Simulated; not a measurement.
Values are calculated unless marked as measured or tabulated.
Species: Ni XI. Configuration: [He] 2s2 2p5 3s2 3p6 3d1 (not the ground configuration).

Code: a radial shooting solver on a logarithmic mesh with Libxc functionals. Model: scalar-relativistic Kohn-Sham, BLYP, spin-polarised, spherical densities, finite nucleus; open shells are filled with parallel spins first; Fermi nuclear charge, rms radius 3.7757 fm.

Energy parts (eV):
total: -39476.555
kinetic: 40058.843
electron-nucleus: -89595.798
Hartree: 11510.718
exchange-correlation: -1450.318

Orbitals (lengths in bohr, moments of r in powers of bohr; r(90%) holds 90 % of the orbital's charge):
| orbital | occ. | eigenvalue (eV) | <r> | r(90%) |
|---|---|---|---|---|
| 1s up | 1 | -8564.911 | 0.05408 | 0.0966 |
| 1s down | 1 | -8560.644 | 0.05406 | 0.0965 |
| 2s up | 1 | -1300.708 | 0.2414 | 0.373 |
| 2s down | 1 | -1292.330 | 0.2417 | 0.373 |
| 2p up | 3 | -1170.850 | 0.2112 | 0.344 |
| 2p down | 2 | -1161.555 | 0.2115 | 0.345 |
| 3s up | 1 | -355.1849 | 0.6574 | 0.964 |
| 3s down | 1 | -352.4226 | 0.6597 | 0.968 |
| 3p up | 3 | -314.2434 | 0.6571 | 0.984 |
| 3p down | 3 | -311.3610 | 0.6602 | 0.988 |
| 3d up | 1 | -250.2880 | 0.6224 | 0.976 |
| 3d down | 0 | -247.0248 | 0.6279 | 0.984 |

The highest occupied level is 3d up at -250.29 eV. The spin density at the nucleus is -1.350 e/bohr^3 (1s -6.039, 2s 3.048, 3s 1.640). The density falls to 0.001 e/bohr^3 at r = 1.77 bohr. Spin moment in Bohr magnetons: 2. Summed over all electrons, <r^2> = 4.875 bohr^2, which gives a Langevin (diamagnetic) susceptibility term of -3.86 x 10^-6 cm^3/mol.

The run behind this took 0.28 s (wall time) on one thread (processor not recorded).
